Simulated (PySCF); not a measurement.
Structure problem from calculated spectra and properties.

Formula: C5H7F3O.

| Item | Value |
| --- | --- |
| 13C NMR | chemical shifts (computed TMS as zero) by class: 141.8 (1 C), 134.6 (1 C), 129.8 (1 C), 65.8 (1 C), 60.7 (1 C) ppm [GIAO PBE0/pcSseg-1] |
| Rotational structure | rotational constants A, B, C: 2.052, 1.306, 0.968 GHz [GFN2-xTB] |
| Triplet | lowest triplet excitation (Tamm–Dancoff): 4.54 eV [TDA B3LYP/def2-SVPD] |
| UV, strongest line | among the 8 lowest singlet transitions: S4 at 7.52 eV (165 nm, f = 0.313) [TDDFT B3LYP/def2-SVPD] |
| NMR, other nuclei | isotropic shieldings of nuclei other than C and H, by class: 303 (1 O), 257 (3 F) ppm [GIAO PBE0/pcSseg-1] |
| Dipole | 1.95 D [B3LYP/def2-SVPD] |
| Polarisability | 68.4 au [B3LYP/def2-SVPD] |

Gas-phase values; electronic properties from PySCF, density fitting. Levels stand in brackets. One conformer (not necessarily the lowest) at the GFN2-xTB geometry, without solvent, vibrations or thermal averaging. NMR classes are plain means over equivalent atoms (diastereotopic ones count apart unless rotation or inversion swaps them), as if these changed places fast.

Task: What is the compound? Reason from the data.

Result: Numbering: `[CH2:1]=[CH:2][C@H:3]([CH2:4][OH:5])[C:6]([F:7])([F:8])[F:9]`. Its formula, C5H7F3O, gives 1 degree of unsaturation: 0 rings and 1 π bond in the structure found. 5 carbons fall into 5 classes; from least to most shielded: alkene CH carbon [C2] (141.8 ppm), CF3 carbon [C6] (134.6 ppm), terminal =CH2 carbon [C1] (129.8 ppm), carbinol carbon (C–OH) [C4] (65.8 ppm), allylic carbon [C3] (60.7 ppm). The other shieldings belong to: 303 ppm, alcohol oxygen [O5]; 257 ppm, fluorine of a CF3 group [F7/F8/F9]. The optimised geometry has point group C1 and is an asymmetric top. Structure: `C=C[C@H](CO)C(F)(F)F`. Computed isomers that give other values at the same levels: `COCCC(F)=C(F)F` (13C chemical shifts (computed TMS as zero) by class: 167.9 (1 C), 136.3 (1 C), 71.5 (1 C), 61.5 (1 C), 33.2 (1 C) ppm); `C=C(CO)C(F)(F)CF` (13C chemical shifts (computed TMS as zero) by class: 151.1 (1 C), 129.1 (1 C), 126.9 (1 C), 89.2 (1 C), 67.8 (1 C) ppm); `CCO/C=C/C(F)(F)F` (rotational constant A: 4.210 GHz; this holds for the one conformer computed). The assignments are read from this structure; whether some other isomer fits the data as well wasn't checked. The mirror image fits equally.

Conformer computed: `[CH2:1]=[CH:2][C@H:3]([CH2:4][OH:5])[C:6]([F:7])([F:8])[F:9]`: C1–C2–C3–C4 -119°, C2–C3–C4–O5 60°, C2–C3–C6–F7 62°, H–O5–C4–C3 62°.

Time and hardware: 5 timed runs behind this (inputs of 16 atoms) took 37 s to 1.8 min of wall time each (median 50 s), on one thread of Arm Neoverse N1 (where recorded). Of these: PBE0/pcSseg-1 NMR shielding (3 runs), 37 to 50 s each; TDDFT B3LYP/def2-SVPD, 1.8 min. This isn't a like-for-like benchmark. Some hosts were shared, so the times are rough.
